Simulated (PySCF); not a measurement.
Gas-phase XPS of Al(NHMe2)F3, computed

Species: Al(NHMe2)F3, C₂H₇AlF₃N.
Geometry (PBE0-D3(BJ)/def2-SVP, Å), atoms numbered from 1 in this order:
```
atom  x, y, z in Å
Al1    0.1835    0.0478   -1.7233
N2     0.1746    0.3672    0.2414
C3     0.9511   -0.6876    0.9094
C4    -1.2173    0.4591    0.7066
H5     0.6344    1.2664    0.4001
H6     1.9784   -0.6674    0.5229
H7     0.5050   -1.6584    0.6535
H8     0.9534   -0.5588    2.0030
H9    -1.2714    0.6274    1.7935
H10   -1.7139    1.2783    0.1703
H11   -1.7286   -0.4796    0.4528
F12    1.8204    0.0251   -2.0555
F13   -0.6846    1.3648   -2.2722
F14   -0.6045   -1.4281   -1.7593
```

Theory: PySCF, delta-SCF UKS SCAN, pcX-2 on the ionised atom, pcseg-1 elsewhere, spin-free X2C. Each binding energy is the total energy of the core-ionised species, with the hole localised on one atom, minus that of the ground state; both are solved self-consistently, so orbital relaxation is included.

Q: Give the core binding energies atom by atom.

A: 
| atom(s) | bonded to | level | binding energy (eV) | count |
| --- | --- | --- | --- | --- |
| Al1 | 3 F and N | Al 1s | 1567.79 | 1 |
| F12/F13/F14 | Al | F 1s | 691.26 | 3 |
| N2 | 2 C, H and Al | N 1s | 407.56 | 1 |
| C3/C4 | N and 3 H | C 1s | 292.84 | 2 |

Q: Which effective nuclear charge Zeff reproduces each element's mean 1s value in the hydrogen-like formula E = 13.606 eV × Zeff²?

A: C (Z = 6): mean 292.8 eV, Zeff = 4.64, Z − Zeff = 1.36; N (Z = 7): mean 407.6 eV, Zeff = 5.47, Z − Zeff = 1.53; F (Z = 9): mean 691.3 eV, Zeff = 7.13, Z − Zeff = 1.87; Al (Z = 13): mean 1567.8 eV, Zeff = 10.73, Z − Zeff = 2.27. Means run over the listed sites, weighted by atom count.

Q: What is the longest wavelength that can ionise F 1s of F12/F13/F14 vertically?

A: λ = hc/E = 12398.42 eV Å / 691.26 eV = 17.936 Å.

Topologically equivalent atoms share the value of their first member; where this conformer doesn't relate them by symmetry, their own values could differ. Isolated species at its PBE0-D3(BJ)/def2-SVP geometry, gas phase.

The PySCF run behind this (14 atoms in its input) needed 58 s on one thread of Intel Xeon at 2.7 GHz, with a peak memory of 0.62 GiB. The host was shared with other jobs.
